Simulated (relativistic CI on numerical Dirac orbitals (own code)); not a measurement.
# Energy levels of Md83+

Method of calculation: Dirac-Coulomb-Breit CI, separate exchange-only KLI orbitals for each configuration, model QED, unscaled Slater integrals (own radial code, finite nucleus).

Configurations in the expansion (outside the closed core [Ne]): 3s2.3p6, 3s2.3p5.3d, 3s.3p6.3d, 3s2.3p5.4s, 3s2.3p5.4p, 3s2.3p5.4d, 3s2.3p5.4f, 3s.3p6.4s, 3s.3p6.4p, 3p6.3d.4p, 3s.3p6.4d, 3s.3p6.4f, 3s2.3p5.5s, 3s2.3p5.5p, 3s2.3p5.5d, 3s2.3p5.5f, 3s2.3p5.5g, 3s.3p6.5s, 3s2.3p5.6s, 3s2.3p5.6p, 3s.3p6.5p, 3s2.3p5.6d, 3p6.3d2, 3p5.3d3, 3p5.3d2.4s, 3p5.3d2.4p, 3p5.3d2.4d, 3p5.3d2.4f, 3p6.3d.4s, 3p5.3d.4s2, 3p5.3d.4s.4p, 3p5.3d.4s.4d, 3p5.3d.4s.4f. Double excitations out of closed p, d and f shells are left out; levels of such configurations are missing from the list, as are those of other unlisted configurations, and high levels can miss mixing partners. These lack a partner that the ground configuration has and come out too high: 3s2.3p5.5s, 3s2.3p5.5p, 3s2.3p5.5d, 3s2.3p5.5f, 3s2.3p5.5g.

```tsv
No.	Configuration	Term	J	E (eV)	%	Lifetime (s)
1	3s2.3p6	1S	0	0.00	100	
2	3s2.3p5.3d	3P°	0	358.52	100	
3	3s2.3p5.3d	3P°	1	377.38	60	3.15e-11
4	3s2.3p5.3d	3F°	3	379.12	54	1.42e-01
5	3s2.3p5.3d	3D°	2	386.48	53	1.88e-04
6	3s2.3p5.3d	3F°	4	698.22	100	5.52e-09
7	3s2.3p5.3d	1D°	2	707.48	47	5.00e-09
8	3s2.3p5.3d	3D°	3	723.60	71	4.70e-09
9	3s2.3p5.3d	1P°	1	767.44	59	2.14e-13
10	3s2.3p5.3d	3F°	2	2019.36	74	2.39e-11
11	3s2.3p5.3d	3D°	1	2076.70	48	1.87e-14
12	3s2.3p5.3d	3P°	2	2353.05	47	2.36e-11
13	3s2.3p5.3d	3F°	3	2360.16	44	2.35e-11
14	3s.3p6.3d	3D	1	2388.08	100	1.15e-14
15	3s.3p6.3d	3D	2	2399.52	65	1.13e-14
16	3s.3p6.3d	3D	3	2717.50	100	1.14e-14
17	3s.3p6.3d	1D	2	2739.75	65	1.15e-14
18	3s2.3p5.4s	3P°	2	4737.55	100	1.92e-12
19	3s2.3p5.4s	1P°	1	4743.81	66	6.12e-15
20	3p6.3d2	3F	2	4800.73	69	
21	3p6.3d2	3P	0	4840.00	64	
22	3s2.3p5.4p	3P	1	4877.94	50	1.10e-14
23	3s2.3p5.4p	3D	2	4879.87	50	1.10e-14
24	3p6.3d2	3F	3	5124.53	100	
25	3p6.3d2	3P	2	5140.87	50	
26	3p6.3d2	1G	4	5144.98	77	
27	3p6.3d2	3P	1	5150.14	100	
28	3p5.3d3(2D)	3D°	2	5165.35	28	
29	3p5.3d3(2D)	3P°	1	5176.76	25	
30	3p5.3d3(2D)	3F°	3	5179.74	26
```

Energies count from the lowest computed level; ° marks odd parity; lifetimes are radiative, by E1, M1, E2, M2, E3 decay to levels of this space only; some are left blank where a channel outside the calculation adds to the decay or the decay crosses a small, uncertain gap. Percentages are summed over parent terms; the parents shown are those of the largest component, closed shells are left out there.

The mean weight of the leading LS term, summed over parents, in these 30 levels is 66 %, and that of the leading jj configuration (from the same eigenvectors) 100 %, so jj coupling describes them better and the LS labels are nominal.

At this charge energies of transitions that change n are usually good to better than 1 %, and those within a shell (Δn = 0) to a few per cent.

LS names give the leading component of a level, which can be under half, so a name can repeat, a term be missing and a line seem to break the LS rules.

Run time: the run behind this took 4.5 s of wall time on one thread of Arm Neoverse V1. The host was shared with other jobs.
